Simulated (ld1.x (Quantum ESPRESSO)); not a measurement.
**Configuration tests for einsteinium (TM)**

```json
{
  "Element": "einsteinium",
  "Generator": "ld1.x (Quantum ESPRESSO) 7.5",
  "Type": "norm-conserving Troullier–Martins (Kleinman–Bylander form)",
  "Functional": "PBE",
  "Relativity": "scalar-relativistic",
  "Frozen core": "[Xe] 4f14 5d10",
  "Valence charge": "21",
  "Reference configuration": "5f11 6s2 6p6 6d0 7s2 7p0",
  "Partial waves": "6s (bound): rc 1.60 bohr; 6p (bound): rc 2.40 bohr; 6d (bound, empty): rc 3.15 bohr; 5f (bound): rc 1.10 bohr",
  "Local potential": "all-electron potential smoothed inside 2.00 bohr (lloc = -1)",
  "Core correction": "none"
}
```

Occupied shells without a wave of their own: 7s. They enter only through the test configuration that unscreens the potential.

Energies are relative to the spin-unpolarised reference configuration 5f11 6s2 6p6 6d0 7s2 7p0; without spin polarisation the order of configurations can differ from experiment.

```csv
valence configuration,charge,ΔE all-electron (eV),error AE − PS (meV)
5f11 6s2 6p6 6d0 7s1 7p0,+1,6.663,+226
5f11 6s2 6p6 6d0 7s0 7p0,+2,19.143,+590
5f10 6s2 6p6 6d0 7s0 7p0,+3,45.491,+970
5f11 6s1 6p6 6d0 7s2 7p0,+1,63.857,-87
5f12 6s2 6p6 6d0 7s0 7p0,+1,6.653,+269
```

Problem. What are ΔE and the potential's error for 5f11 6s2 6p6 6d1 7s0 7p0?

Solution. ΔE = 9.846 eV all-electron; the error (AE − PS) is +417 meV.

Problem. What are ΔE and the potential's error for 5f11 6s2 6p6 6d1 7s1 7p0?

Solution. ΔE = 3.373 eV all-electron; the error (AE − PS) is +160 meV.

Levels in the configuration 5f11 6s2 6p6 6d0 7s0 7p0:

```
level  all-electron (eV)  pseudo (eV)
   5f            -19.025      -18.715
   6s            -72.772      -72.468
   6p            -39.053      -38.762
```

The 7s level has no wave, so the channel is fitted at the deeper level alone: the likely source of the large errors.

Timing: the calculation behind this needed 2.8 s (wall time) on one thread (processor not recorded).
